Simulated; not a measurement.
Es41+, 58 electrons, occupied as [Kr] 4d10 4f12. All-electron calculation, scalar-relativistic Kohn-Sham, LB94 model potential, spin-polarised, spherical densities, finite nucleus; open shells are filled with parallel spins first (spin-orbit coupling, left out, can overturn this in heavy ions); Fermi nuclear charge, rms radius 5.85 fm (estimated from 0.836 A^(1/3) + 0.57 fm). Program: a radial shooting solver on a logarithmic mesh with Libxc functionals.

Unscreened Slater integrals over Kohn-Sham orbitals (cm^-1). They are taken over the spin-up orbitals. Empty in this configuration: 5s.

integral,value
"F0(4f,4f)",681900
"F2(4f,4f)",360050
"F4(4f,4f)",234620
"F6(4f,4f)",171540
"F0(4f,4d)",653800
"F2(4f,4d)",325780
"F4(4f,4d)",211430
"G1(4f,4d)",341980
"G3(4f,4d)",233030
"G5(4f,4d)",170310
"F0(4f,4p)",660400
"F2(4f,4p)",334000
"G2(4f,4p)",271440
"G4(4f,4p)",197160
"F0(4f,5s)",455820
"G3(4f,5s)",52518
"F0(4d,4d)",639050
"F2(4d,4d)",326060
"F4(4d,4d)",221160
"F0(4d,4p)",644400
"F2(4d,4p)",330740
"G1(4d,4p)",414950
"G3(4d,4p)",264090
"F0(4d,5s)",450830
"G2(4d,5s)",56760
"F0(4p,4p)",651410
"F2(4p,4p)",339550
"F0(4p,5s)",452780
"G1(4p,5s)",47632
"F0(5s,5s)",381570

Derived for the open shells (J is the average intra-shell exchange parameter used in DFT+U). 4f: F4/F2 = 0.652, F6/F2 = 0.476, J = (286 F2 + 195 F4 + 250 F6)/6435 = 29780 cm^-1.

Run time: the calculation behind this needed 0.3 s of wall time on one thread (processor not recorded).
